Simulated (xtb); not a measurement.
xtb input (GFN-FF):

```bash
xtb mol.xyz --gfnff --opt tight --chrg 0 --uhf 0
```
mol.xyz:
```
3

C      0.00000000     0.00000000     0.00000000
Te    -0.00000000    -0.00000000    -1.90330842
Te     0.00000000     0.00000000     1.90330842
```

Output:

```
           -------------------------------------------------
          |                Calculation Setup                |
           -------------------------------------------------

          ==================== Thresholds ====================
          CN  :   150.00000
          rep :   500.00000
          disp:  2500.00000
          HB1 :   250.00000
          HB2 :   450.00000

          Pauling EN used:
          Z : 6  EN :  2.55
          Z :52  EN :  2.10
          electric field strengths (au): 0.000

           -------------------------------------------------
          |           Force Field Initialization            |
           -------------------------------------------------

          distances ...
          ----------------------------------------
          generating topology and atomic info file ...
          pair mat ...
          computing topology distances matrix with Floyd-Warshall algo ...
          making topology EEQ charges ...
          #fragments for EEQ constrain: 1
          ----------------------------------------
          generating topology and atomic info file ...
          pair mat ...
          computing topology distances matrix with Floyd-Warshall algo ...
          making topology EEQ charges ...
          #fragments for EEQ constrain: 1
          rings ...
          # BATM   0
          # H in HB   0
          doing iterative Hueckel for 1 subsystem(s) ...

  atom   neighbors  erfCN metchar sp-hybrid imet pi  qest     coordinates
    1  C       2    1.92   0.00         1    0    0  -0.019    0.000000    0.000000    0.000000
    2  Te      1    1.02   0.02         2    0    0   0.010   -0.000000   -0.000000   -3.596732
    3  Te      1    1.02   0.02         2    0    0   0.010    0.000000    0.000000    3.596732

          #atoms :   3
          #bonds :   2
          #angl  :   1
          #tors  :   0
          #nmol  :   1
          #optfrag :   1
           -------------------------------------------------
          |                   G F N - F F                   |
          |          A general generic force-field          |
          |                  Version 1.0.3                  |
           -------------------------------------------------
          Number of HB bonds (bound hydrogen)     0
          Number of HB bonds (unbound hydrogen)   0
          Number of XB bonds                      0

 E+G (total)                   0 d,  0 h,  0 min,  0.000 sec
 distance/D3 list               ...        0 min,  0.000 sec (  1.146%)
[...]
     iter. time                 ...        0 min,  0.000 sec
 * total energy  :    -0.2102321 Eh     change       -0.1749081E-07 Eh
   gradient norm :     0.0000456 Eh/α   predicted    -0.2292214E-07 (  31.05%)
   displ. norm   :     0.0002440 α      lambda       -0.4047576E-08
   maximum displ.:     0.0002440 α      in ANC's #3, #4, #2, ...

   *** GEOMETRY OPTIMIZATION CONVERGED AFTER 5 ITERATIONS ***

------------------------------------------------------------------------
 total energy gain   :        -0.0074307 Eh       -4.6628 kcal/mol
 total RMSD          :         0.1555885 a0        0.0823 Å
 total power (kW/mol):        -3.9018527 (step)********** (real)
------------------------------------------------------------------------

 ANCopt (total)                0 d,  0 h,  0 min,  0.001 sec
 optimizer setup                ...        0 min,  0.000 sec ( 10.771%)
 model hessian                  ...        0 min,  0.000 sec (  2.899%)
 ANC generation                 ...        0 min,  0.000 sec ( 22.774%)
 coordinate transformation      ...        0 min,  0.000 sec (  2.194%)
 single point calculation       ...        0 min,  0.000 sec ( 11.482%)
 optimization log               ...        0 min,  0.000 sec ( 12.400%)
 hessian update                 ...        0 min,  0.000 sec (  1.019%)
 rational function              ...        0 min,  0.000 sec ( 13.798%)

================
 final structure:
================
3
 xtb: 6.7.1 (edcfbbe)
C            0.00000000000000        0.00000000000000        0.00000000003772
Te          -0.00000000000000       -0.00000000000000       -2.00414640546583
Te          -0.00000000000000        0.00000000000000        2.00414640542811

 Bond Distances (Angstroems)
 ---------------------------
C1-Te2=2.0041        C1-Te3=2.0041        Te2-C1=2.0041        Te3-C1=2.0041
 Te C  Rav=2.0041 sigma=0.0000  Rmin=2.0041  Rmax=2.0041     2

 selected bond angles (degree)
 --------------------
Te3-C1-Te2=180.00

 selected dihedral angles (degree)
 ---------------------------------

           -------------------------------------------------
          |                Final Singlepoint                |
           -------------------------------------------------
         :::::::::::::::::::::::::::::::::::::::::::::::::::::
         ::                     SUMMARY                     ::
         :::::::::::::::::::::::::::::::::::::::::::::::::::::
         :: total energy              -0.210232109332 Eh    ::
         :: gradient norm              0.000045595034 Eh/a0 ::
         ::.................................................::
         :: bond energy               -0.222206587246 Eh    ::
         :: angle energy               0.000000000000 Eh    ::
         :: torsion energy             0.000000000000 Eh    ::
         :: repulsion energy           0.013816933512 Eh    ::
         :: electrostat energy        -0.000156343502 Eh    ::
         :: dispersion energy         -0.001686112097 Eh    ::
         :: HB energy                  0.000000000000 Eh    ::
         :: XB energy                  0.000000000000 Eh    ::
         :: bonded atm energy          0.000000000000 Eh    ::
         :: external energy            0.000000000000 Eh    ::
         :: add. restraining           0.000000000000 Eh    ::
         :: total charge              -0.000000000000 e     ::
         :::::::::::::::::::::::::::::::::::::::::::::::::::::

           -------------------------------------------------
          |                Property Printout                |
           -------------------------------------------------

molecular dipole:
                 x           y           z       tot (Debye)
 q only:       -0.000      -0.000       0.000       0.000
           -------------------------------------------------
          |                Geometry Summary                 |
           -------------------------------------------------

      molecular mass/u    :      267.2169889
   center of mass at/Å    :       -0.0000000      -0.0000000      -0.0000000
  moments of inertia/u·Å² :        0.4332531E-33   0.1025062E+04   0.1025062E+04
rotational constants/cm⁻¹ :        0.3890943E+35   0.1644547E-01   0.1644547E-01

 * 2 selected distances

     #   Z          #   Z                                           value/Å
     1   6 C        2  52 Te                                      2.0041466 (max)
     1   6 C        3  52 Te                                      2.0041466 (min)

 * 1 distinct bonds (by element types)

   Z      Z             #   av. dist./Å        max./Å        min./Å
   6 C   52 Te          2     2.0041466     2.0041466     2.0041466

optimized geometry written to: xtbopt.xyz

           -------------------------------------------------
          | TOTAL ENERGY               -0.210232109332 Eh   |
          | GRADIENT NORM               0.000045595034 Eh/α |
           -------------------------------------------------
########################################################################
[WARNING] Runtime exception occurred
-1- gfnff_setup: Could not read topology file.
########################################################################

------------------------------------------------------------------------
------------------------------------------------------------------------
 total:
 SCF:
 ANC optimizer:
Note: The following floating-point exceptions are signalling: IEEE_UNDERFLOW_FLAG IEEE_DENORMAL
normal termination of xtb
```
